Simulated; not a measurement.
Isolated molecules relaxed with PBE0-D4/def2-TZVP; ΔE leaves out vibrations. CCSD(T)/CBS is the MP2 limit (def2-TZVPP, def2-QZVPP) plus CCSD(T) − MP2 in def2-TZVPP, frozen cores. Functionals use def2-TZVPP. One conformer a species, not always the lowest.

Consider the formal exchange of groups at a B–F bond: `[NH2][AlH][BH]F` + `C=NC(=N)O` → `C=N[BH][AlH][NH2]` + `N=C(O)F`.

`[NH2][AlH][BH]F`:

```xyz
8

N    -0.798   -1.189   -0.793
Al    0.542   -0.530    0.158
B     0.423    1.569    0.690
F    -0.604    2.281    0.237
H    -0.880   -2.143   -1.107
H    -1.595   -0.653   -1.098
H     1.713   -1.533    0.543
H     1.198    2.198    1.370
```

`C=NC(=N)O`:

Z-matrix (Å, degrees):
```
C
N 1 1.266
H 1 1.092 2 123.7
H 1 1.089 2 118.1 3 -180.0
C 2 1.403 1 118.6 3 -0.0
O 5 1.345 2 116.0 1 -0.4
N 5 1.262 2 123.4 1 179.6
H 6 0.965 5 106.0 2 180.0
H 7 1.016 5 109.2 2 0.0
```

`C=N[BH][AlH][NH2]`:

Cartesian coordinates in Å:
```
C 1.461 -0.699 -1.596
N 0.913 -1.006 -0.519
B 0.294 -1.284 0.639
Al -1.034 0.224 1.347
N -1.192 1.694 0.367
H 2.414 -0.165 -1.614
H 1.010 -0.959 -2.556
H 0.535 -2.334 1.167
H -1.917 0.187 2.671
H -0.699 1.864 -0.495
H -1.784 2.478 0.589
```

`N=C(O)F`:

Z-matrix (Å, degrees):
```
C
O 1 1.323
F 1 1.325 2 108.5
N 1 1.249 2 125.5 3 -180.0
H 2 0.965 1 106.6 3 180.0
H 4 1.013 1 112.0 2 -180.0
```

```tsv
level	ΔE (kJ/mol)	difference from CCSD(T)/CBS
PBE-D4	-9.5	-36.2
r2SCAN-D4	-4.8	-31.5
PBE0-D4	2.4	-24.3
CAM-B3LYP-D4	14.1	-12.6
BLYP	-0.4	-27.1
LC-ωPBE	13.8	-12.9
HF/def2-SVP	37.1	10.4
CCSD/def2-SVP	20.6	-6.1
CCSD(T)/def2-SVP	17.6	-9.1
MP2/def2-QZVPP	25.6	-1.1
CCSD(T)/CBS	26.7	0
```

Q: What do rigid-rotor, harmonic-oscillator terms from PBE0-D4/def2-TZVP frequencies (298.15 K, 1 bar) make of the CCSD(T)/CBS value? (Estimate.)

A: The calculation gave: ΔZPE = -0.9 kJ/mol, ΔH = +25.7 kJ/mol, ΔS = -4 J/(mol·K), ΔG = +26.8 kJ/mol. Modes under 50 cm⁻¹ make the entropy rough.

Largest T1 diagnostic among the species: 0.017.

Leaving LDA and LC-ωPBE aside and taking each functional with its dispersion term where it has one, the values, not all of them listed here, spread over 31.5 kJ/mol, from PBE-D4 to BHLYP-D4. LDA lies −12.0 kJ/mol from PBE without D4. From r2SCAN to r2SCAN0 (25 % exact exchange), in def2-TZVPP and without D4, ΔE moves by +10.0 kJ/mol.

CCSD(T)/CBS has its own doubt, a few kJ/mol and more with outer-core shells, so smaller differences from it don't rank the levels.

Wall-clock times of runs on species here (6 to 11 atoms): PBE-D4/def2-TZVPP single point (4 runs), 1.2 to 2.9 s each; PBE0-D4/def2-TZVPP single point (4 runs), 1.2 to 3.2 s each; CCSD(T)/def2-SVP single point (4 runs), 1.9 to 6 s each; r2SCAN-D4/def2-TZVPP single point (4 runs), 2.3 to 6 s each; PBE0-D4/def2-TZVP relaxation (4 runs), 15 to 57 s each; PBE0-D4/def2-TZVP vibrational analysis (4 runs), 36 s to 2.4 min each. They ran on 2 to 4 threads of Arm Neoverse V1 or Arm Neoverse V2 (where recorded). Some hosts were shared, and the program was a development build.
